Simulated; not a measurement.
Pu II, 93 electrons, occupied as [Rn] 5f6 7s1.

All-electron calculation, Dirac Kohn-Sham, LDA (Slater exchange, Perdew-Zunger correlation), spin-unpolarised, spherical densities, point nucleus; open shells fill j = l - 1/2 first. Program: a radial shooting solver on a logarithmic mesh with Libxc functionals.

Energy parts (hartree):
part                       energy
total                 -29677.1457
kinetic                36868.4985
electron-nucleus      -77085.8847
Hartree                11023.7535
exchange-correlation    -483.5132

Orbitals (lengths in bohr, moments of r in powers of bohr; r(90%) holds 90 % of the orbital's charge):
\begin{tabular}{lrrr}
orbital & occ. & eigenvalue (hartree) & r(90%) \\ \hline
1s1/2 & 2 & -4484.110 & 0.0245 \\
2s1/2 & 2 & -844.4468 & 0.0866 \\
2p1/2 & 2 & -814.7951 & 0.0749 \\
2p3/2 & 4 & -658.2184 & 0.0889 \\
3s1/2 & 2 & -214.7081 & 0.211 \\
3p1/2 & 2 & -201.2463 & 0.203 \\
3p3/2 & 4 & -164.9655 & 0.229 \\
3d3/2 & 4 & -143.8462 & 0.204 \\
3d5/2 & 6 & -136.5748 & 0.211 \\
4s1/2 & 2 & -55.45530 & 0.443 \\
4p1/2 & 2 & -49.36136 & 0.445 \\
4p3/2 & 4 & -39.78965 & 0.497 \\
4d3/2 & 4 & -30.14589 & 0.504 \\
4d5/2 & 6 & -28.39883 & 0.519 \\
4f5/2 & 6 & -15.69725 & 0.523 \\
4f7/2 & 8 & -15.23339 & 0.531 \\
5s1/2 & 2 & -12.54200 & 0.903 \\
5p1/2 & 2 & -10.13488 & 0.945 \\
5p3/2 & 4 & -7.79677 & 1.06 \\
5d3/2 & 4 & -4.28829 & 1.21 \\
5d5/2 & 6 & -3.94186 & 1.25 \\
6s1/2 & 2 & -2.01893 & 2.02 \\
6p1/2 & 2 & -1.32804 & 2.31 \\
6p3/2 & 4 & -0.96406 & 2.70 \\
7s1/2 & 1 & -0.33770 & 5.39 \\
5f5/2 & 6 & -0.30975 & 2.33 \\
5f7/2 & 0 & -0.27282 & 2.46 \\
6d3/2 & 0 & -0.27003 & 4.63 \\
6d5/2 & 0 & -0.25032 & 4.89 \\
7p1/2 & 0 & -0.21821 & 6.65 \\
7p3/2 & 0 & -0.18218 & 7.51 \\
\end{tabular}

The highest occupied level is 5f5/2 at -8.429 eV. Summed over all electrons, <r^2> = 73.79 bohr^2, which gives a Langevin (diamagnetic) susceptibility term of -58.4 x 10^-6 cm^3/mol. For comparison, the ionisation energy in NIST's Atomic Spectra Database is 11.5 eV (semi-empirical). In exact Kohn-Sham theory the highest level is minus the ionisation energy, but local and semilocal functionals leave it too shallow, through self-interaction and a potential that decays too fast; potentials with the right tail come closer. The density falls to 0.001 e/bohr^3 at r = 4.58 bohr.

Beside tabulated values, note that spin-unpolarised runs miss the spin-polarisation part of the exchange energy of open shells.

The run behind this needed 0.31 s of wall time on one thread (processor not recorded).
